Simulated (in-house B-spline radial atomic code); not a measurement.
KLI/ALDAx excitations of Ac3+

Method: KLI/ALDAx. Computed with a B-spline radial code for spherical atoms: linear response of the closed shell [Xe] 4f14 5d10 6s2 6p6 with the adiabatic LDA exchange kernel on the exchange-only KLI potential; scalar-relativistic (spin-free one-electron X2C), finite nucleus, no spin-orbit coupling, no double excitations, S, P, D and F terms only; shells from n = 4 respond. Only terms of natural parity with L up to 3 were computed.

Spin-orbit coupling is strong here, so these LS terms don't match observed levels.

Command:
```bash
python run_td.py task.json out
```
Settings (radii: box in bohr, nucleus in fm):
```
Z                        89
electrons                86
configuration            [Xe] 4f14 5d10 6s2 6p6
hamiltonian              x2c
method                   kli
box_radius               23.08
rms_radius               5.66974
intervals                104
```

Run time, properties included: 7.2 s on 1 thread of Intel(R) Xeon(R) Platinum 8259CL CPU @ 2.50GHz (Skylake/Cascade Lake) (shared host).

The lowest states, in the order of their Tamm-Dancoff energies; the method's threshold (minus the highest occupied level) is 46.57 eV. Labels give the largest channel, * marks a mixed state, and oscillator strengths are full-response dipole values. Semilocal kernels can invert the small singlet-triplet splittings of Rydberg terms. Energies in eV:

```
     state  full response  Tamm-Dancoff  oscillator strength
6p → 6d 3P         18.805        18.876                    -
6p → 6d 3F              ?             ?                    -
6p → 5f 3D         19.420        19.476                    -
6p → 6d 1F         20.664        20.690                    -
6p → 7s 3P              ?             ?                    -
6p → 7s 1P         21.102        21.128                0.272
6p → 5f 1D         22.680        22.898                    -
6p → 6d 1P         24.019        24.639                 5.92
6p → 7p 3S         25.713        25.736                    -
6p → 7p 3D         26.204        26.213                    -
```

Q: Where does 6p → 7s 3P lie?

A: At 20.732 eV in full response, 20.739 eV in Tamm-Dancoff.

Q: Where does 6p → 6d 3F lie?

A: At 19.379 eV in full response, 19.427 eV in Tamm-Dancoff.

Q: How large is the singlet-triplet splitting of 6p → 6d (F terms) in Tamm-Dancoff?

A: 1.26 eV, from the unrounded values.

Q: What polarisabilities and dispersion coefficient does the method give?

A: Dipole 10.03 bohr³, quadrupole 42.64 bohr⁵, C6 79.87 hartree·bohr⁶ for two such species.
